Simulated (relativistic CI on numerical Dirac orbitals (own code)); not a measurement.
# Rn⁴⁶⁺: computed level list

Method of calculation: Dirac-Coulomb-Breit CI, separate exchange-only KLI orbitals for each configuration, model QED (radiative potential, 1s self-energy scaled to tabulated hydrogen-like ionisation energies), unscaled Slater integrals (own radial code, finite nucleus).

CI space (outside the closed core [Ar] 3d10): 4s2 4p6 4d4, 4s2 4p6 4d3 4f, 4s2 4p5 4d5, 4s2 4p5 4d4 4f, 4s 4p6 4d5, 4s 4p6 4d4 4f, 4s2 4p6 4d3 5s, 4s2 4p6 4d2 4f 5s, 4s2 4p6 4d3 5p, 4s2 4p6 4d3 5d, 4s2 4p5 4d4 5s, 4p6 4d5 4f, 4s2 4p6 4d3 5f, 4s 4p6 4d3 4f 5s, 4s2 4p6 4d2 5s 5p, 4s2 4p6 4d3 6s, 4s2 4p6 4d3 6p, 4p6 4d5 5p, 4p6 4d6, 4p5 4d7, 4p5 4d6 4f, 4s2 4p6 4d2 5s2, 4s2 4p6 4d 4f 5s2, 4s2 4p5 4d2 4f 5s2, 4s 4p6 4d2 4f 5s2. Double excitations out of closed p, d and f shells are left out; levels of such configurations are missing from the list, as are those of other unlisted configurations, and high levels can miss mixing partners. These lack a partner that the ground configuration has and come out too high: 4s2 4p5 4d4 5s.

The lowest level is 4s2 4p6 4d4 3P_0, with 60 % of that term; Hund's rules for 4s2 4p6 4d4 give 5D with J = 0, of which the calculation keeps J, while another term leads.

```tsv
No.	Configuration	Term	J	E (cm⁻¹)	%	Next component (%)	Landé g
1	4s2 4p6 4d4	3P	0	0	60	25 5D	
2	4s2 4p6 4d4	5D	1	287435	57	43 3P	1.495
3	4s2 4p6 4d4	3F	4	338811	28	24 1G	1.060
4	4s2 4p6 4d4	5D	2	351246	31	19 3D	1.197
5	4s2 4p6 4d4	3F	3	363480	30	20 3G	1.111
6	4s2 4p6 4d4	5D	0	613659	66	23 1S	
7	4s2 4p6 4d4	5D	2	614408	54	13 1D	1.299
8	4s2 4p6 4d4	3H	4	625891	40	34 5D	1.143
9	4s2 4p6 4d4	5D	3	631840	48	30 3G	1.183
10	4s2 4p6 4d4	3H	5	648896	66	33 3G	1.083
11	4s2 4p6 4d4	1I	6	662529	54	45 3H	1.070
12	4s2 4p6 4d4	3D	1	670444	43	39 3P	1.058
13	4s2 4p6 4d4	3F	3	682391	45	22 3D	1.062
14	4s2 4p6 4d4	3G	4	686482	53	40 1G	1.032
15	4s2 4p6 4d4	3F	2	694247	33	28 3D	1.072
16	4s2 4p6 4d4	3F	2	750750	51	30 3P	0.983
17	4s2 4p6 4d4	3F	4	766642	65	28 1G	1.182
18	4s2 4p6 4d4	1D	2	821119	45	27 3P	1.098
19	4s2 4p6 4d4	3P	0	893089	52	47 1S	
20	4s2 4p6 4d4	5D	4	954234	40	23 3H	1.172
21	4s2 4p6 4d4	3F	3	959702	41	32 5D	1.213
22	4s2 4p6 4d4	3D	1	982269	47	29 3P	1.017
23	4s2 4p6 4d4	3G	5	985609	66	33 3H	1.138
24	4s2 4p6 4d4	3H	6	988575	54	45 1I	1.084
25	4s2 4p6 4d4	3F	2	1022342	45	37 3P	1.059
26	4s2 4p6 4d4	3D	3	1029212	35	31 1F	1.084
27	4s2 4p6 4d4	1S	0	1059074	72	22 3P	
28	4s2 4p6 4d4	3F	3	1091505	64	31 1F	1.059
29	4s2 4p6 4d4	3P	1	1091708	88	9 3D	1.408
30	4s2 4p6 4d4	1G	4	1096621	64	24 3F	1.050
31	4s2 4p6 4d4	1D	2	1110553	57	27 3P	1.121
32	4s2 4p6 4d4	3F	4	1326423	46	21 1G	1.168
33	4s2 4p6 4d4	1D	2	1368368	32	24 3D	1.121
34	4s2 4p6 4d4	3P	0	1478089	54	43 1S	
35	4p5 4d5(4P)	5D°	4	1992118	30	26 3F°	1.339
36	4p5 4d5(2D)	3P°	2	2021874	24	17 3D°	1.268
37	4p5 4d5(2D)	3D°	3	2069765	29	21 5P°	1.311
38	4p5 4d5(2F)	3D°	1	2115387	29	13 3P°	0.841
39	4p5 4d5(6S)	7P°	4	2261025	38	15 3G°	1.369
40	4d3(2D) 4f	3H°	4	2288819	37	30 5I°	0.816
41	4s2 4p5 4d5	5P°	3	2296986	22	19 3F°	1.337
42	4p5 4d5(6S)	5P°	2	2300915	18	14 3F°	1.285
43	4p5 4d5(4D)	5F°	5	2304523	34	29 5G°	1.262
44	4d3(2D) 4f	3F°	2	2309532	32	16 3D°	0.865
45	4p5 4d5(2G)	3H°	6	2312304	36	34 5G°	1.194
```

Energies count from the lowest computed level; ° marks odd parity. Percentages are summed over parent terms; the parents shown are those of the largest component, closed shells are left out there.

The mean weight of the leading LS term, summed over parents, in these 45 levels is 46 %, and that of the leading jj configuration (from the same eigenvectors) 95 %, so jj coupling describes them better and the LS labels are nominal.

At this charge energies of transitions that change n are usually good to better than 1 %, and those within a shell (Δn = 0) to a few per cent.

LS names give the leading component of a level, which can be under half, so a name can repeat, a term be missing and a line seem to break the LS rules.

Cost: the calculation behind this took 18 s (wall time) on one thread of Arm Neoverse N1. The host was shared with other jobs, which can slow a run.
